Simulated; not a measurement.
Mo III, configuration [Kr] 4d4 (the NIST ground configuration).

Calculated with a radial shooting solver on a logarithmic mesh with Libxc functionals: scalar-relativistic Kohn-Sham, OLYP, spin-polarised, spherical densities, finite nucleus; open shells are filled with parallel spins first (spin-orbit coupling, left out, can overturn this in heavy ions); Fermi nuclear charge, rms radius 4.4091 fm.

Energy parts (eV):
total: -110192.784
kinetic: 113617.656
electron-nucleus: -264837.050
Hartree: 44424.401
exchange-correlation: -3397.791

Orbitals (lengths in bohr, moments of r in powers of bohr; r(max) is where P^2 peaks):
orbital  occ.  eigenvalue (eV)   r(max)
1s down     1        -19838.18  0.02288
1s up       1        -19838.17  0.02288
2s up       1        -2820.599   0.1296
2s down     1        -2820.101   0.1296
2p up       3        -2523.991   0.1036
2p down     3        -2523.625   0.1036
3s up       1        -495.7956   0.3836
3s down     1        -495.5536   0.3837
3p up       3        -398.5712   0.3770
3p down     3        -398.2863   0.3771
3d up       5        -240.5859   0.3220
3d down     5        -240.1162   0.3222
4s up       1         -83.7127   0.9900
4s down     1         -81.0946   0.9865
4p up       3         -57.8270    1.072
4p down     3         -54.9575    1.066
4d up       4         -21.8541    1.347
4d down     0         -19.1227    1.336
5s up       0         -17.9038    2.571
5p up       0         -12.8549    3.154

The highest occupied level is 4d up at -21.854 eV. Summed over all electrons, <r^2> = 30.70 bohr^2, which gives a Langevin (diamagnetic) susceptibility term of -24.3 x 10^-6 cm^3/mol. Spin moment in Bohr magnetons: 4. For comparison, the ionisation energy in NIST's Atomic Spectra Database is 27.1 eV (semi-empirical). In exact Kohn-Sham theory the highest level is minus the ionisation energy, but local and semilocal functionals leave it too shallow, through self-interaction and a potential that decays too fast; potentials with the right tail come closer.

Run time: the run behind this needed 0.1 s (wall time) on one thread (processor not recorded).
